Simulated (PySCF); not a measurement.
**Static response to an electric field**

Species: WCp(SH)(CO)3, C₈H₆O₃SW (singlet state).
Cartesian coordinates in Å at the PBE0-D3(BJ)/def2-SVP level; atoms count from 1:
```
atom  x, y, z in Å
W1    -0.1196    0.1308   -0.4974
C2    -0.8065    0.5146    1.6823
C3     0.5257    1.0211    1.6149
C4     1.3918   -0.0788    1.3858
C5     0.6169   -1.2626    1.2921
C6    -0.7498   -0.8992    1.4804
H7    -1.7015    1.0962    1.8977
H8     0.8273    2.0595    1.7406
H9     2.4674   -0.0126    1.2381
H10    0.9993   -2.2688    1.1289
H11   -1.5945   -1.5856    1.5122
S12    2.0504    0.5168   -1.7279
H13    2.3749   -0.7416   -2.1015
C14   -0.3709    1.8610   -1.4838
O15   -0.5248    2.8707   -2.0048
C16   -2.0363    0.0878   -1.0557
O17   -3.1361    0.0618   -1.3899
C18   -0.1397   -1.2668   -1.9242
O19   -0.1366   -2.1106   -2.7033
```

Level: B3LYP/def2-SVPD (PySCF), static field, nuclei fixed, core orbitals frozen in the response. The polarisability tensor in these axes (au):

```
x   170.29   0.07  -3.29
y     0.07 152.24  -1.51
z    -3.29  -1.51 164.15
```

Question: Diagonalise the tensor; give its mean and Δα, where Δα² is half the sum of the squared differences of the eigenvalues.

Answer: Principal values 152.04, 162.89 and 171.74 au; mean 162.22 au = 24.04 Å³ = 26.75 × 10⁻⁴⁰ C²·m²/J; Δα = 17.09 au (11 % of the mean).

Question: What is the dipole moment, and where does it point?

Answer: (-0.26, -1.30, 4.92) D, 5.10 D in size, pointing from the negative to the positive side. Measured along this direction, the outermost atoms are O15 at the negative end and H11 at the positive end.

Question: What would n − 1 = 2πNα be for an ideal gas of these molecules at 350 K and 1 atm, electronic part alone?

Answer: N = p/kT = 2.0968 × 10¹⁹ cm⁻³, so n − 1 = 2π × N × 24.04 × 10⁻²⁴ cm³ = 3167 × 10⁻⁶ at long wavelengths.

Question: Directions of the eigenvectors, and the extent of the frame along each?

Answer: Largest value along (0.91, 0.03, -0.40), where the nuclei span 5.30 Å; middle along (0.40, -0.13, 0.91), 4.65 Å; least along (0.02, 0.99, 0.13), 5.02 Å. The strongest response lies along the longest span, while the other two are in reverse order.

Question: Form Σ f/ω² (atomic units) for the 10 lowest TDDFT singlets, given as eV and f, and set it beside the mean polarisability, which is this sum over all singlets: 2.70, 0.0134; 3.17, 0.0020; 3.53, 0.0133; 3.82, 0.0013; 3.90, 0.0013; 3.98, 0.0001; 4.14, 0.0013; 4.54, 0.0070; 4.60, 0.0001; 4.74, 0.0042.

Answer: They add up to 2.89 au, 1.8 % of the 162.22 au; the largest single term is 1.36 au, from the state at 2.70 eV. Terms in order: 1.36, 0.15, 0.79, 0.07, 0.06, 0.01, 0.06, 0.25, 0.00, 0.14 au. Higher excitations give the rest. The strengths listed sum to 0.044.

Question: In a dilute gas of rigid molecules at 350 K, how does the orientational term μ²/3kT compare with the electronic polarisability?

Answer: In Gaussian units μ²/3kT = 179.35 Å³ against 24.04 Å³, a ratio of 7.46; the Debye molar polarisation (4π/3)N_A(α + μ²/3kT) is 513.1 cm³/mol, leaving out the vibrational part.

Question: Find the Langevin capture rate constant for H3+ (3.023 u) meeting this molecule (365.955 u), k = 2.342 × 10⁻⁹ cm³/s × √(α in Å³ / reduced mass in u).

Answer: The reduced mass is 3.00 u, so k = 6.63 × 10⁻⁹ cm³/s. The formula leaves out the permanent dipole, which adds to the capture rate.

Isolated species at its PBE0-D3(BJ)/def2-SVP geometry, gas phase. Atoms past krypton carry effective core potentials; spin–orbit coupling is left out.

The TDDFT B3LYP/def2-SVPD run behind this (19 atoms in its input) took 2.1 min of wall time on 2 threads of Intel Xeon Platinum 8375C, with a peak memory of 2.2 GiB. The host was shared with other jobs, which can slow a run.
